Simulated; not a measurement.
The input (input.yaml):

```yaml
crystal:
  periodic: [false, false, false]
  atoms:
    - { symbol: B, position_ang: [-0.496873, 2.085827, 0.923303] }
    - { symbol: O, position_ang: [-0.27662, 1.038412, 0.081254] }
    - { symbol: P, position_ang: [1.326372, 0.345913, -0.134135] }
    - { symbol: Si, position_ang: [0.406987, -1.768737, -0.235589] }
    - { symbol: O, position_ang: [-1.110282, -1.584292, -0.927694] }
    - { symbol: H, position_ang: [0.423708, 2.600606, 1.535931] }
    - { symbol: H, position_ang: [-1.653182, 2.459295, 1.013521] }
    - { symbol: H, position_ang: [1.307364, 0.439655, -1.577409] }
    - { symbol: H, position_ang: [0.346827, -2.312632, 1.167631] }
    - { symbol: H, position_ang: [1.251128, -2.672412, -1.086004] }
    - { symbol: H, position_ang: [-1.460129, -0.688535, -0.740109] }
basis:
  gaussian: { orbitals: def2-SVP }
hamiltonian:
  xc: pbe
neb:
  order_check: false
  images: 9
  f_tol: 0.03
  max_iterations: 60
  final_atoms:
    - { symbol: B, position_ang: [-0.13520204, 1.47641374, 0.52083535] }
    - { symbol: O, position_ang: [0.6074716, 1.24626783, -0.84971459] }
    - { symbol: P, position_ang: [1.34383225, 0.17513073, 0.53648143] }
    - { symbol: Si, position_ang: [0.18048326, -1.70133251, -0.05313683] }
    - { symbol: O, position_ang: [-1.40037669, -1.37894525, -0.51020754] }
    - { symbol: H, position_ang: [0.12848149, 2.54679547, 1.0364616] }
    - { symbol: H, position_ang: [-1.30052433, 1.11822618, 0.46653059] }
    - { symbol: H, position_ang: [1.23810571, 1.97533151, -1.02389743] }
    - { symbol: H, position_ang: [0.30872241, -2.52910507, 1.20589398] }
    - { symbol: H, position_ang: [0.82562585, -2.44277678, -1.18710429] }
    - { symbol: H, position_ang: [-1.7313195, -0.54290585, -0.12144226] }
  initial_path:
    images:
      - { positions_ang: [[-0.496873, 2.085827, 0.923303], [-0.27662, 1.038412, 0.081254], [1.326372, 0.345913, -0.134135], [0.406987, -1.768737, -0.235589], [-1.110282, -1.584292, -0.927694], [0.423708, 2.600606, 1.535931], [-1.653182, 2.459295, 1.013521], [1.307364, 0.439655, -1.577409], [0.346827, -2.312632, 1.167631], [1.251128, -2.672412, -1.086004], [-1.460129, -0.688535, -0.740109]] }
      - { positions_ang: [[-0.45638401, 2.07787187, 0.82832908], [-0.11782849, 1.0701869, -0.00344468], [1.27894867, 0.28793475, 0.05245163], [0.39292497, -1.75114289, -0.23469777], [-1.17564055, -1.60908185, -0.75203676], [0.36078289, 2.69860078, 1.4113912], [-1.61561703, 2.33886437, 0.92033558], [1.35857568, 0.4473877, -1.3221435], [0.44369821, -2.43186229, 1.00601975], [1.11761941, -2.45795458, -1.19818408], [-1.52177977, -0.72770476, -0.68732045]] }
      - { positions_ang: [[-0.41589502, 2.06991674, 0.73335516], [0.04096303, 1.1019618, -0.08814335], [1.23152535, 0.22995651, 0.23903826], [0.37886295, -1.73354878, -0.23380654], [-1.2409991, -1.63387169, -0.57637953], [0.29785779, 2.79659557, 1.2868514], [-1.57805206, 2.21843374, 0.82715016], [1.40978737, 0.4551204, -1.06687801], [0.54056942, -2.55109259, 0.84440851], [0.98411082, -2.24349716, -1.31036416], [-1.58343054, -0.76687452, -0.63453189]] }
      - { positions_ang: [[-0.37540603, 2.0619616, 0.63838123], [0.19975454, 1.1337367, -0.17284203], [1.18410202, 0.17197826, 0.42562489], [0.36480092, -1.71595467, -0.23291531], [-1.30635765, -1.65866154, -0.40072229], [0.23493268, 2.89459035, 1.16231161], [-1.54048709, 2.09800311, 0.73396474], [1.46099905, 0.4628531, -0.81161251], [0.63744063, -2.67032288, 0.68279726], [0.85060223, -2.02903975, -1.42254424], [-1.64508131, -0.80604428, -0.58174334]] }
      - { positions_ang: [[-0.33491705, 2.05400647, 0.54340731], [0.35854605, 1.1655116, -0.25754071], [1.13667869, 0.11400001, 0.61221152], [0.3507389, -1.69836055, -0.23202408], [-1.3717162, -1.68345139, -0.22506506], [0.17200758, 2.99258513, 1.03777181], [-1.50292212, 1.97757248, 0.64077932], [1.51221074, 0.47058579, -0.55634701], [0.73431184, -2.78955318, 0.52118601], [0.71709364, -1.81458233, -1.53472432], [-1.70673208, -0.84521404, -0.52895478]] }
      - { positions_ang: [[-0.29442806, 2.04605134, 0.44843339], [0.51733757, 1.1972865, -0.34223938], [1.08925537, 0.05602177, 0.79879814], [0.33667687, -1.68076644, -0.23113285], [-1.43707475, -1.70824124, -0.04940782], [0.10908247, 3.09057991, 0.91323201], [-1.46535715, 1.85714185, 0.5475939], [1.56342242, 0.47831849, -0.30108151], [0.83118305, -2.90878347, 0.35957476], [0.58358505, -1.60012491, -1.64690441], [-1.76838285, -0.88438381, -0.47616623]] }
      - { positions_ang: [[-0.26258286, 1.93212382, 0.46291378], [0.53536437, 1.20708277, -0.44373443], [1.14017074, 0.07984356, 0.7463348], [0.30543815, -1.68487966, -0.19553365], [-1.42973513, -1.64238204, -0.14156776], [0.11296228, 2.98182302, 0.93787793], [-1.43239059, 1.70935872, 0.53138124], [1.49835908, 0.7777211, -0.4456447], [0.72669092, -2.83284779, 0.52883861], [0.63199321, -1.76865528, -1.55494438], [-1.76097018, -0.81608821, -0.40522143]] }
      - { positions_ang: [[-0.23073765, 1.8181963, 0.47739417], [0.55339118, 1.21687903, -0.54522947], [1.19108612, 0.10366535, 0.69387146], [0.27419943, -1.68899287, -0.15993445], [-1.42239552, -1.57652284, -0.23372771], [0.11684208, 2.87306613, 0.96252385], [-1.39942402, 1.56157559, 0.51516857], [1.43329573, 1.0771237, -0.59020788], [0.62219879, -2.75691211, 0.69810245], [0.68040137, -1.93718566, -1.46298436], [-1.75355751, -0.74779262, -0.33427664]] }
      - { positions_ang: [[-0.19889245, 1.70426878, 0.49187456], [0.57141799, 1.2266753, -0.64672451], [1.24200149, 0.12748714, 0.64140812], [0.2429607, -1.69310608, -0.12433524], [-1.41505591, -1.51066365, -0.32588765], [0.12072189, 2.76430924, 0.98716976], [-1.36645746, 1.41379245, 0.49895591], [1.36823239, 1.3765263, -0.73477106], [0.51770667, -2.68097643, 0.86736629], [0.72880953, -2.10571603, -1.37102434], [-1.74614484, -0.67949703, -0.26333184]] }
      - { positions_ang: [[-0.16704725, 1.59034126, 0.50635495], [0.5894448, 1.23647156, -0.74821955], [1.29291687, 0.15130894, 0.58894477], [0.21172198, -1.6972193, -0.08873604], [-1.4077163, -1.44480445, -0.4180476], [0.12460169, 2.65555236, 1.01181568], [-1.3334909, 1.26600932, 0.48274325], [1.30316905, 1.67592891, -0.87933424], [0.41321454, -2.60504075, 1.03663013], [0.77721769, -2.27424641, -1.27906432], [-1.73873217, -0.61120144, -0.19238705]] }
      - { positions_ang: [[-0.13520204, 1.47641374, 0.52083535], [0.6074716, 1.24626783, -0.84971459], [1.34383225, 0.17513073, 0.53648143], [0.18048326, -1.70133251, -0.05313683], [-1.40037669, -1.37894525, -0.51020754], [0.12848149, 2.54679547, 1.0364616], [-1.30052433, 1.11822618, 0.46653059], [1.23810571, 1.97533151, -1.02389743], [0.30872241, -2.52910507, 1.20589398], [0.82562585, -2.44277678, -1.18710429], [-1.7313195, -0.54290585, -0.12144226]] }
```

Run as:

```bash
$ dft run input.yaml --threads 2 --pin off --max-ram 3072MiB --backend cpu --events-out ev --progress --plain --runs-dir out
```

Hardware: 2 threads of Intel(R) Xeon(R) Platinum 8259CL CPU @ 2.50GHz (Skylake/Cascade Lake), with other jobs on the host.

**Question.** Roughly how long does this run take, and how much memory?

**Answer.** 16 min, with a peak of 0.17 GiB, for 54 band iterations.
